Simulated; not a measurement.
The numbers below are computed, except where a source is named.
Task: Coulomb parameter of the 5f shell of neutral fermium in the model configuration [Rn] 5f10 7s2 7p2, as a second difference U = [E(n + 0.5) + E(n - 0.5) - 2 E(n)] / (0.5)^2 with all orbitals relaxed. "Bare": the charge of the atom changes with n. "Screened": the 7p shell takes up the change at fixed total charge, which measures U(5f,5f) + U(7p,7p) - 2 U(5f,7p). Level of theory: Dirac Kohn-Sham, PBE, spin-unpolarised, spherical densities, point nucleus; open shells are shared between the two j in proportion to 2j + 1 (a radial shooting solver on a logarithmic mesh with Libxc functionals). Estimate both.

Result: U(bare) = 12.840 eV, U(screened by 7p) = 6.848 eV, against the Slater integral F0(5f,5f) = 23.566 eV with frozen orbitals. The step up makes a negative ion, whose loosely bound charge lowers the bare value.

Timing: 5 timed runs behind this took 0.22 to 0.23 s of wall time each (median 0.23 s), on one thread of Arm Neoverse V2. The hosts were shared with other jobs, which can slow a run.
